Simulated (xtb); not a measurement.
Intended: H4F4Ga2N2, singlet, at a GFN2-xTB geometry (such geometries of metal compounds can be far from the true shape), atoms displaced at random by about 0.06 Å a coordinate, GFN2-xTB (xtb).

Here is a job for xtb.
```
$ xtb mol.xyz --gfn 2 --chrg 0 --uhf 0 --opt --alpb dfm --json

# file mol.xyz
12

Ga     1.34373029     0.00326256    -0.04442034
Ga    -1.36820404    -0.07765916    -0.03936475
N      0.04226080     1.39868693    -0.01406063
H      0.20329815     2.05508354    -0.84793897
H      0.00091927     2.12739079     0.80687722
F      2.23301842    -0.02662444     1.45699493
F      2.16446430    -0.04612517    -1.56301615
N     -0.10153729    -1.43645516    -0.09360194
H     -0.07746654    -1.95070543    -0.75293625
H     -0.03616578    -2.03685085     0.84824150
F     -2.17787160     0.09493984     1.53082306
F     -2.21508369     0.11143168    -1.50357377
```

What the program printed (banner, timings and long lists left out):

```
   ID    Z sym.   atoms
    1   31 Ga     1, 2
    2    7 N      3, 8
    3    1 H      4, 5, 9, 10
    4    9 F      6, 7, 11, 12

           -------------------------------------------------
          |                Calculation Setup                |
           -------------------------------------------------

########################################################################
[ERROR] Program stopped due to fatal error
-2- Could not setup defaults
-1- solv_model_loadInternalParam: solvent: 'dfm' is not parametrized
########################################################################
```

Diagnose this run.

The solvent name is misspelt. The program stops before any SCF cycle: `-1- solv_model_loadInternalParam: solvent: 'dfm' is not parametrized`. Mend: a solvent from the ALPB list, or none as in the mended run.
```diff
-$ xtb mol.xyz --gfn 2 --chrg 0 --uhf 0 --opt --alpb dfm --json
+$ xtb mol.xyz --gfn 2 --chrg 0 --uhf 0 --opt --json
```
The mended run converges to -29.53040 Eh.
